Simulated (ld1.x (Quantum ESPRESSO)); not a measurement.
Am (Z = 95): excitation energies, all-electron against TM semilocal

Am (Z = 95), norm-conserving Troullier–Martins (semilocal form), made with ld1.x (Quantum ESPRESSO) 7.5 (PBE, scalar-relativistic). Core [Rn] 5f6, reference 6d1 7s0 7p0 (charge +2). Waves: 7s (bound, empty): rc 3.00 bohr; 6d (bound): rc 2.30 bohr; 7p (bound, empty): rc 3.10 bohr. Local part: the p channel. Core correction: a·sin(br)/r model core inside 2.64 bohr.

Energies are relative to the spin-unpolarised reference configuration 6d1 7s0 7p0; without spin polarisation the order of configurations can differ from experiment.

| valence configuration | charge | ΔE all-electron (eV) | error AE − PS (meV) |
| --- | --- | --- | --- |
| 6d1 7s2 7p0 | 0 | -19.675 | -55 |
| 6d1 7s1 7p0 | +1 | -12.643 | -21 |
| 6d2 7s1 7p0 | 0 | -17.265 | -130 |
| 6d1 7s1 7p1 | 0 | -16.219 | +4.4 |
| 6d2 7s0 7p0 | +1 | -10.670 | -104 |

What are ΔE and the potential's error for 6d1 7s1.5 7p0?

ΔE = -16.821 eV all-electron; the error (AE − PS) is -40 meV.

What are ΔE and the potential's error for 6d0 7s2 7p1?

ΔE = -18.243 eV all-electron; the error (AE − PS) is +6.0 meV.

Cost: the calculation behind this needed 3.3 s of wall time on one thread (processor not recorded).
